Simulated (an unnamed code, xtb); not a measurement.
One start, two levels: C3H9Si (intended: SMILES [CH2][SiH](C)C), all coordinates scaled by 0.88.

```xyz
13

C     -1.4795     0.3604     0.7371
Si    -0.3247    -0.3059    -0.1905
C      0.9137    -0.9102     0.7764
C      0.3673     0.8458    -1.2005
H     -2.3545     0.0051     0.8006
H     -1.3270     1.1222     1.2790
H     -0.8226    -1.2672    -0.9020
H      1.6205    -1.2712     0.2443
H      0.5940    -1.6043     1.3491
H      1.2845    -0.2242     1.3295
H     -0.2339     1.1004    -1.8995
H      1.1647     0.5122    -1.6073
H      0.5974     1.6368    -0.7162
```
Charge 0, spin multiplicity 2.

With GFN2-xTB in xtb 6.7.1 the first stationary point (minimum) lies 632.6 kJ/mol below the start; the intended bonds are there; point group Cs.

Q: What does PBE0/def2-TZVP, unrestricted (unnamed code) give from the same start?

A: The same connectivity: the first stationary point (minimum) lies 548.1 kJ/mol below the start; the intended bonds are there; point group Cs.
Bond lengths (Å): C1–Si2 1.847, C1–H5 1.086, C1–H6 1.086, Si2–C3 1.874, Si2–C4 1.874, Si2–H7 1.498, C3–H8 1.093, C3–H9 1.093, C3–H10 1.093, C4–H11 1.093, C4–H12 1.093, C4–H13 1.093; angles (°): Si2–C1–H5 122.9, Si2–C1–H6 122.9, H5–C1–H6 114.1, C1–Si2–C3 110.3, C1–Si2–C4 110.3, C1–Si2–H7 108.7, C3–Si2–C4 111.5, C3–Si2–H7 108.0, C4–Si2–H7 108.0, Si2–C3–H8 110.8, Si2–C3–H9 111.0, Si2–C3–H10 111.1, H8–C3–H9 107.8, H8–C3–H10 108.1 (the first ones only). GFN2-xTB: This xTB method has no spin polarisation; the multiplicity only sets the occupations.
PBE0: <S²> = 0.75. Bonds are judged by distance (1.2 times the sum of covalent radii, 1.32 for bridging hydrogen, 1.5 where pieces are held stiffly; atoms across a flat four-ring of two O, N, S or halogen bridges, and doubly bridged s-block atoms, are not joined).
